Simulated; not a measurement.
`CO[SiH2][GeH3]` + `O[Si](F)(Cl)Cl` → `F[Si](Cl)(Cl)[O][GeH3]` + `CO[SiH3]` at 600 K and 1 bar (cleavage of the Ge–Si bond).

Calculated with an electronic-structure code (gas phase, PBE0-D4/def2-TZVP geometries, no zero-point term in ΔE). CBS: MP2 limit from def2 TZ/QZ plus the TZ coupled-cluster correction, frozen cores. For Ge outer-core shells are correlated without core-valence functions, which leaves a few kJ/mol of doubt a bond. Scalar relativity is left out up to krypton. One conformer a species, not always the lowest.

```tsv
species	CCSD(T)/CBS energy (Eh)	H − E (kJ/mol)	S (J/(mol·K))
`CO[SiH2][GeH3]`	-2483.24690	285.9	478.4
`O[Si](F)(Cl)Cl`	-1384.43664	106.2	413.2
`F[Si](Cl)(Cl)[O][GeH3]`	-3461.76595	164.0	526.9
`CO[SiH3]`	-405.93001	222.4	366.2
```

H − E and S are ideal-gas, rigid-rotor, harmonic terms from PBE0-D4/def2-TZVP, for one conformer and one mirror image of each species. 1 Eh = 2625.50 kJ/mol, R = 8.31446 J/(mol·K).

Q: By hand: ΔE, ΔH, ΔS and ΔG.

A: ΔE = (-3461.76595) + (-405.93001) − (-2483.24690) − (-1384.43664) = -0.01242 Eh = -32.6 kJ/mol. Δ(H − E) = 164.0 + 222.4 − 285.9 − 106.2 = -5.7, so ΔH = -38.3 kJ/mol. ΔS = 526.9 + 366.2 − 478.4 − 413.2 = 1.5 J/(mol·K). ΔG = -38.3 − 600 × (1.5)/1000 = -39.2 kJ/mol.

Q: By hand: the equilibrium constant, and the temperature at which ΔG would vanish if ΔH and ΔS stayed fixed.

A: log₁₀ K = −ΔG/(RT ln 10) = 3.4. ΔH and −TΔS have one sign here, so there is no such temperature.

The number of gas molecules stays the same, so ΔS is small and ΔH decides. A doubt of 5 kJ/mol in ΔE shifts log₁₀ K by 0.4 here. Other conformers and mirror images would add mixing entropy, several J/(mol·K) or more a flexible species. Modes under 60 cm⁻¹, often nearly free rotors, make the harmonic entropy too high. These are equilibria of isolated gas molecules and say nothing of rates. Largest T1 diagnostic: 0.012 (customary marks: 0.02 for closed shells, 0.045 for open ones).

ΔS is within the doubt of such terms, so its sign, and with it that verdict, could turn.

Wall-clock times of runs on species here (6 to 12 atoms): PBE0-D4/def2-TZVP relaxation (4 runs), 15 s to 4 min each on 2 to 4 threads, plus one NVIDIA H100 GPU for one of the runs; PBE0-D4/def2-TZVP vibrational analysis (4 runs), 34 s to 2.8 min each on 2 to 4 threads, plus one NVIDIA H100 GPU for one of the runs. The processor was Arm Neoverse V1 (where recorded). Some hosts and some GPUs were shared, so the times are rough. The program was a development build.
